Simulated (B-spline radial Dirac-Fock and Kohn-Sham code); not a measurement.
**Magnetic form factor of the 5d shell of U²⁰⁺**

System: U²⁰⁺, configuration [Xe] 4f14 5d4.

Input file task.json (cfg lists n, l and occupation; rrms is the nuclear radius in fm):

```json
{"items": [{
  "Z": 92,
  "q": 20,
  "cfg": [[1, 0, 2], [2, 0, 2], [2, 1, 6], [3, 0, 2], [3, 1, 6], [3, 2, 10], [4, 0, 2], [4, 1, 6], [4, 2, 10], [4, 3, 14], [5, 0, 2], [5, 1, 6], [5, 2, 4]],
  "A": 238,
  "rrms": 5.8571,
  "do": ["scatter"],
  "s": [0.0, 0.05, 0.1, 0.15, 0.2, 0.25, 0.3, 0.35, 0.4, 0.45, 0.5, 0.6, 0.7, 0.8, 0.9, 1.0, 1.1, 1.2, 1.4, 1.6, 1.8, 2.0, 2.5, 3.0, 3.5, 4.0, 5.0, 6.0],
  "pz": [0, 0.1, 0.14, 0.2, 0.29, 0.42, 0.59, 0.85, 1.2, 1.7, 2.5, 3.5, 5.0, 7.2, 10.0, 15.0, 21.0, 30.0, 43.0, 61.0, 87.0],
  "hv_scatter": [1000, 8047.8, 10000, 17479.3, 20000, 30000, 100000, 1000000]
}]}
```

Launch: `python xray_run.py task.json out`

Level of theory: Dirac-Fock densities; a radial atomic solver. ⟨j_K⟩ is the integral of the 5d radial density with the spherical Bessel function j_K(4πsr), s = sin θ/λ.

```csv
s (Å⁻¹),⟨j0⟩,⟨j2⟩,⟨j4⟩
0,1.0000,0.0000,0.0000
0.05,0.9872,0.0051,0.0000
0.1,0.9496,0.0200,0.0001
0.15,0.8896,0.0433,0.0007
0.2,0.8108,0.0728,0.0020
0.25,0.7182,0.1062,0.0047
0.3,0.6167,0.1404,0.0091
0.35,0.5120,0.1728,0.0156
0.4,0.4089,0.2010,0.0243
0.45,0.3119,0.2229,0.0350
0.5,0.2245,0.2374,0.0475
0.6,0.0870,0.2423,0.0755
0.7,0.0035,0.2182,0.1027
0.8,-0.0321,0.1745,0.1235
0.9,-0.0335,0.1231,0.1338
1,-0.0158,0.0742,0.1327
1.1,0.0081,0.0349,0.1214
1.2,0.0296,0.0080,0.1028
1.4,0.0512,-0.0114,0.0582
1.6,0.0460,-0.0027,0.0213
```

Radial moments of the shell: ⟨r²⟩ = 0.6991, ⟨r⁴⟩ = 0.6854, ⟨r⁶⟩ = 0.8704 in powers of bohr.

Values without a named source are computed, but for edge energies of neutral atoms, which are taken from tables.
